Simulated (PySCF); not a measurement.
# Tl(NC)3 relaxed at several levels

Computed with PySCF 2.14.0, def2-SVP on the ligands, density fitting, scalar-relativistic core potentials, no spin-orbit coupling, vacuum. Each row is relaxed at its own level from the same template. Distances are means of the shortest metal–ligand contacts, charges and spins Mulliken's; removal energies are rigid, with the ligand's formal charge and no counterpoise, so too large; for an anion taken off a cation in vacuum most of it is the attraction of opposite charges, and multiply charged cations can part far more cheaply with an electron moved from ligand to metal. Ligands: NC cyanide bound by N.

```json
{"level": "PBE0", "basis on the metal": "def2-SVP with ECP60", "point group": "D3h", "M–NC (Å)": "2.078", "charge on M (e)": "1.03", "HOMO–LUMO gap (eV)": "5.13", "removal of one NC (eV)": "9.13", "strongest infrared band, degenerate modes summed (cm⁻¹)": "2176", "unstable modes (below −25 cm⁻¹)": "0"}
```

Task: What does the calculation give for PBE, def2-SVP with ECP60?

Result: point group: D3h, M–NC (Å): 2.137, charge on M (e): 0.83, HOMO–LUMO gap (eV): 2.37, removal of one NC (eV): 8.57, strongest infrared band, degenerate modes summed (cm⁻¹): 2075, unstable modes (below −25 cm⁻¹): 0.
```xyz
7

Tl    0.0000    0.0000    0.0000
N     2.1370    0.0000    0.0000
C     3.3320    0.0000    0.0000
N    -1.0685    1.8507    0.0000
C    -1.6660    2.8856    0.0000
N    -1.0685   -1.8507    0.0000
C    -1.6660   -2.8855    0.0000
```

One start shape was tried for each, so a minimum needn't be the lowest isomer.

Run times: 8 timed runs behind this (inputs of 7 atoms) took 0.8 to 97 s of wall time each (median 36 s), on 2 threads of Arm Neoverse V1. The hosts were shared with other jobs.
